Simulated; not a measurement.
Ligand exchange: Sn(CH3)(NH2) + C2H2S → Sn(CH3)(SH) + C2H3N

Species: Sn(CH3)(NH2), singlet; C2H2S (ethynethiol) `C#CS`, singlet; Sn(CH3)(SH), singlet; C2H3N `C#CN`, singlet. The partners trade NH2 for SH: Sn–NH2 and C–SH bonds give way to Sn–SH and C–NH2.

Shapes, held fixed at every level: PBE0-D4/def2-TZVP. Flexible molecules stand in one conformer, not always the lowest. Programs: an electronic-structure code. The zero-point and thermal change to 298 K, harmonic and unscaled (PBE0-D4/def2-TZVP), is +3.4 kJ/mol.

```json
{"level": "PBE-D4/def2-TZVPP", "kind": "GGA", "ΔH(298 K) (kJ/mol)": "-50.6", "less CCSD(T)/def2-TZVPP": "-12.7", "core time (sum over the molecules)": "11 s"}
{"level": "BHLYP-D4/def2-TZVPP", "kind": "global hybrid", "ΔH(298 K) (kJ/mol)": "-55.0", "less CCSD(T)/def2-TZVPP": "-17.1", "core time (sum over the molecules)": "13 s"}
{"level": "wB97M-V/def2-TZVPP", "kind": "range-separated hybrid", "ΔH(298 K) (kJ/mol)": "-46.2", "less CCSD(T)/def2-TZVPP": "-8.3", "core time (sum over the molecules)": "45 s"}
{"level": "wB97X-V/def2-TZVPP", "kind": "range-separated hybrid", "ΔH(298 K) (kJ/mol)": "-45.9", "less CCSD(T)/def2-TZVPP": "-8.0", "core time (sum over the molecules)": "34 s"}
{"level": "B2PLYP/def2-TZVPP", "kind": "double hybrid", "ΔH(298 K) (kJ/mol)": "-42.6", "less CCSD(T)/def2-TZVPP": "-4.7", "core time (sum over the molecules)": "22 s"}
{"level": "CCSD/def2-TZVPP", "kind": "coupled cluster or CI", "ΔH(298 K) (kJ/mol)": "-40.8", "less CCSD(T)/def2-TZVPP": "-2.9", "core time (sum over the molecules)": "–"}
{"level": "CCSD(T)/def2-TZVPP", "kind": "coupled cluster or CI", "ΔH(298 K) (kJ/mol)": "-37.9", "less CCSD(T)/def2-TZVPP": "0.0", "core time (sum over the molecules)": "2.5 min"}
```

The highest level, CCSD(T)/def2-TZVPP, gives ΔH(298 K) = -37.9 kJ/mol; the levels span -55.0 to -37.9. The column of differences is taken from that level and isn't an error. No measured value is set beside it here. For atoms past krypton def2 sets carry core potentials with scalar relativity. Outer-core shells of Sn are correlated, in sets that cover them unevenly. Core time is wall time times threads, on shared x86 and Arm servers, and rough.

Run times: 28 timed runs behind this (inputs of 5 to 8 atoms) took 0.6 to 75 s of wall time each (median 3.6 s), on 2 threads (processor not recorded). For example: PBE-D4/def2-TZVPP single point (4 runs), 0.6 to 1.9 s each; BHLYP-D4/def2-TZVPP single point (4 runs), 0.65 to 2.1 s each; wB97X-V/def2-TZVPP single point (4 runs), 1.6 to 6 s each; wB97M-V/def2-TZVPP single point (4 runs), 1.9 to 7.5 s each; CCSD(T)/def2-TZVPP single point (4 runs), 3.3 to 42 s each; PBE0-D4/def2-TZVP vibrational analysis (4 runs), 15 to 75 s each. This isn't a like-for-like benchmark. The program was a development build.
